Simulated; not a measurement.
Species: Bk39+. Configuration: [Kr] 4d10 4f12 (the NIST ground configuration).

Method: scalar-relativistic Kohn-Sham, exchange-only LDA, spin-polarised, spherical densities, point nucleus; open shells are filled with parallel spins first (spin-orbit coupling, left out, can overturn this in heavy ions); computed with a radial shooting solver on a logarithmic mesh with Libxc functionals.

Energy parts (hartree):
total: -31242.6374
kinetic: 37875.7294
electron-nucleus: -77025.1163
Hartree: 8347.6299
exchange: -440.8804

Orbitals (lengths in bohr, moments of r in powers of bohr):
orbital	occ.	eigenvalue (hartree)	<r^4>
1s up	1	-4912.981	1.463e-07
1s down	1	-4912.981	1.463e-07
2s up	1	-979.0801	0.00001948
2s down	1	-979.0734	0.00001948
2p up	3	-805.9661	0.00001884
2p down	3	-805.9598	0.00001883
3s up	1	-288.3079	0.0006801
3s down	1	-288.1996	0.0006795
3p up	3	-240.8204	0.0008452
3p down	3	-240.7044	0.0008444
3d up	5	-203.3994	0.0006530
3d down	5	-203.3065	0.0006520
4s up	1	-110.2065	0.01247
4s down	1	-110.0501	0.01249
4p up	3	-94.33057	0.01719
4p down	3	-94.18556	0.01722
4d up	5	-79.87034	0.01982
4d down	5	-79.72782	0.01987
4f up	7	-65.37336	0.01765
4f down	5	-65.21091	0.01773

The highest occupied level is 4f down at -1774.5 eV. For comparison, the ionisation energy in NIST's Atomic Spectra Database is 1720 eV (theoretical). In exact Kohn-Sham theory the highest level is minus the ionisation energy, but local and semilocal functionals leave it too shallow, through self-interaction and a potential that decays too fast; potentials with the right tail come closer. Summed over all electrons, <r^2> = 3.647 bohr^2, which gives a Langevin (diamagnetic) susceptibility term of -2.89 x 10^-6 cm^3/mol. Spin moment in Bohr magnetons: 2.

Cost: the run behind this took 0.21 s on one thread (processor not recorded).
